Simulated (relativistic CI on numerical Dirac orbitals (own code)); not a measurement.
**Energy levels of Rf XXXIII**

These numbers are calculated, not measured: Dirac-Coulomb-Breit CI, separate exchange-only KLI orbitals for each configuration, QED by a radiative potential, unscaled Slater integrals (own radial code, finite nucleus).

Configuration list (outside the closed core [Kr] 4d10 4f14): 5s²5p⁶5d⁴, 5s²5p⁶5d³5f, 5s²5p⁵5d⁵, 5s²5p⁶5d³5g, 5s²5p⁶5d³6s, 5s²5p⁵5d⁴5f, 5s5p⁶5d⁵, 5s²5p⁶5d²5f6s, 5s²5p⁶5d³6p, 5s²5p⁵5d⁴5g, 5s5p⁶5d⁴5f, 5s²5p⁶5d²6s6p, 5s²5p⁶5d³6d, 5s²5p⁶5d²5f5g, 5s²5p⁶5d³7s, 5s²5p⁶5d²6s², 5s²5p⁶5d5f6s², 5s²5p⁶5d5g6s², 5s²5p⁵5d²5f6s², 5p⁶5d⁶, 5p⁵5d⁷, 5p⁵5d⁶5f. Double excitations out of closed p, d and f shells are left out; levels of such configurations are missing from the list, as are those of other unlisted configurations, and high levels can miss mixing partners. These lack a partner that the ground configuration has and come out too high: 5s²5p⁵5d⁴5g.

The lowest level is 5s²5p⁶5d⁴ ³P0, with 60 % of that term; Hund's rules for 5s²5p⁶5d⁴ give ⁵D with J = 0, of which the calculation keeps J, while another term leads.

```
No.  Configuration  Term  J   E (eV)   %  Landé g  Lifetime (s)          jj configuration (%)
  1      5s²5p⁶5d⁴    ³P  0    0.000  60                                         5d3/2^4 (98)
  2      5s²5p⁶5d⁴    ⁵D  1   21.564  56    1.498      7.81e-06            5d3/2^3 5d5/2 (98)
  3      5s²5p⁶5d⁴    ³F  4   25.339  27    1.062                          5d3/2^3 5d5/2 (98)
  4      5s²5p⁶5d⁴    ⁵D  2   26.180  30    1.197      9.09e-04            5d3/2^3 5d5/2 (95)
  5      5s²5p⁶5d⁴    ³F  3   27.052  30    1.112      4.19e-02            5d3/2^3 5d5/2 (96)
  6      5s²5p⁶5d⁴    ⁵D  2   45.980  55    1.311      4.50e-06          5d3/2^2 5d5/2^2 (96)
  7      5s²5p⁶5d⁴    ⁵D  0   46.046  66               3.23e-06          5d3/2^2 5d5/2^2 (98)
  8      5s²5p⁶5d⁴    ³H  4   46.906  40    1.145      7.68e-06          5d3/2^2 5d5/2^2 (98)
  9      5s²5p⁶5d⁴    ⁵D  3   47.281  48    1.188      7.73e-06          5d3/2^2 5d5/2^2 (96)
 10      5s²5p⁶5d⁴    ³H  5   48.555  66    1.086      1.54e-05          5d3/2^2 5d5/2^2 (99)
 11      5s²5p⁶5d⁴    ¹I  6   49.587  54    1.072      1.25e-02          5d3/2^2 5d5/2^2 (99)
 12      5s²5p⁶5d⁴    ³D  1   50.063  43    1.058      7.95e-06          5d3/2^2 5d5/2^2 (97)
 13      5s²5p⁶5d⁴    ³F  3   50.928  45    1.062      1.16e-05          5d3/2^2 5d5/2^2 (98)
 14      5s²5p⁶5d⁴    ³G  4   51.320  52    1.035      3.69e-05          5d3/2^2 5d5/2^2 (98)
 15      5s²5p⁶5d⁴    ³F  2   51.784  33    1.074      2.47e-05          5d3/2^2 5d5/2^2 (98)
 16      5s²5p⁶5d⁴    ³F  2   55.966  51    0.988      6.10e-06          5d3/2^2 5d5/2^2 (98)
 17      5s²5p⁶5d⁴    ³F  4   56.966  64    1.184      2.22e-05          5d3/2^2 5d5/2^2 (97)
 18      5s²5p⁶5d⁴    ¹D  2   60.943  46    1.091      8.31e-05          5d3/2^2 5d5/2^2 (96)
 19      5s²5p⁶5d⁴    ³P  0   66.225  51               1.63e-05          5d3/2^2 5d5/2^2 (90)
 20      5s²5p⁶5d⁴    ⁵D  4   71.526  40    1.178      3.60e-06            5d3/2 5d5/2^3 (97)
 21      5s²5p⁶5d⁴    ³F  3   71.894  40    1.222      3.23e-06            5d3/2 5d5/2^3 (97)
 22      5s²5p⁶5d⁴    ³D  1   73.556  47    1.021      2.60e-06            5d3/2 5d5/2^3 (98)
 23      5s²5p⁶5d⁴    ³G  5   73.811  66    1.141      6.46e-06            5d3/2 5d5/2^3 (99)
 24      5s²5p⁶5d⁴    ³H  6   74.038  54    1.088      7.69e-06            5d3/2 5d5/2^3 (99)
 25      5s²5p⁶5d⁴    ³F  2   76.408  45    1.058      4.05e-06            5d3/2 5d5/2^3 (97)
 26      5s²5p⁶5d⁴    ³D  3   76.939  35    1.085      5.41e-06            5d3/2 5d5/2^3 (98)
 27      5s²5p⁶5d⁴    ¹S  0   79.119  71               6.90e-06            5d3/2 5d5/2^3 (89)
 28      5s²5p⁶5d⁴    ³P  1   81.335  88    1.413      4.38e-06            5d3/2 5d5/2^3 (98)
 29      5s²5p⁶5d⁴    ³F  3   81.396  64    1.063      6.18e-06            5d3/2 5d5/2^3 (99)
 30      5s²5p⁶5d⁴    ¹G  4   81.818  63    1.053      5.51e-06            5d3/2 5d5/2^3 (98)
 31      5s²5p⁶5d⁴    ¹D  2   82.736  56    1.128      6.05e-06            5d3/2 5d5/2^3 (93)
 32      5s²5p⁶5d⁴    ³F  4   99.448  46    1.173      2.50e-06                  5d5/2^4 (98)
 33      5s²5p⁶5d⁴    ¹D  2  102.361  31    1.129      2.42e-06                  5d5/2^4 (96)
 34      5s²5p⁶5d⁴    ³P  0  110.409  54               1.96e-06                  5d5/2^4 (95)
 35      5s²5p⁵5d⁵   ⁵D°  4  163.224  30    1.342      1.40e-10            5p3/2^3 5d5/2 (93)
 36      5s²5p⁵5d⁵   ³P°  2  165.503  24    1.265      1.23e-10            5p3/2^3 5d5/2 (95)
 37      5s²5p⁵5d⁵   ³D°  3  169.159  29    1.310      1.27e-10            5p3/2^3 5d5/2 (93)
 38      5s²5p⁵5d⁵   ³D°  1  174.077  31    0.837      4.17e-12            5p3/2^3 5d5/2 (74)
 39      5s²5p⁵5d⁵   ⁷P°  4  183.430  38    1.379      1.33e-10  5p3/2^3 5d3/2^3 5d5/2^2 (89)
 40      5s²5p⁵5d⁵   ⁵P°  3  186.213  22    1.341      9.08e-11  5p3/2^3 5d3/2^3 5d5/2^2 (94)
 41      5s²5p⁵5d⁵   ⁵F°  5  186.595  34    1.266      1.16e-10  5p3/2^3 5d3/2^3 5d5/2^2 (96)
 42      5s²5p⁵5d⁵   ⁵P°  2  186.887  20    1.215      3.86e-11  5p3/2^3 5d3/2^3 5d5/2^2 (93)
 43      5s²5p⁵5d⁵   ³H°  6  187.208  36    1.198      1.68e-10  5p3/2^3 5d3/2^3 5d5/2^2 (96)
 44      5s²5p⁵5d⁵   ⁵P°  1  187.685  36    1.605      1.43e-10  5p3/2^3 5d3/2^3 5d5/2^2 (95)
 45      5s²5p⁵5d⁵   ⁵D°  3  187.981  27    1.271      4.87e-11  5p3/2^3 5d3/2^3 5d5/2^2 (92)
```

Energies count from the lowest computed level; ° marks odd parity; lifetimes are radiative, by E1, M1, E2, M2, E3 decay to levels of this space only; some are left blank where a channel outside the calculation adds to the decay or the decay crosses a small, uncertain gap. Filled j subshells are mostly left out of the jj labels.

The mean weight of the leading LS term, summed over parents, in these 45 levels is 45 %, and that of the leading jj configuration (from the same eigenvectors) 96 %, so jj coupling describes them better and the LS labels are nominal.

At this charge energies of transitions that change n are usually good to better than 1 %, and those within a shell (Δn = 0) to a few per cent. Terms inside the open d or f shell come out 10 to 20 % too wide with unscaled integrals.

LS names give the leading component of a level, which can be under half, so a name can repeat, a term be missing and a line seem to break the LS rules.

Time and hardware: the calculation behind this took 14 s (wall time) on one thread of Arm Neoverse V2. The host was shared with other jobs.
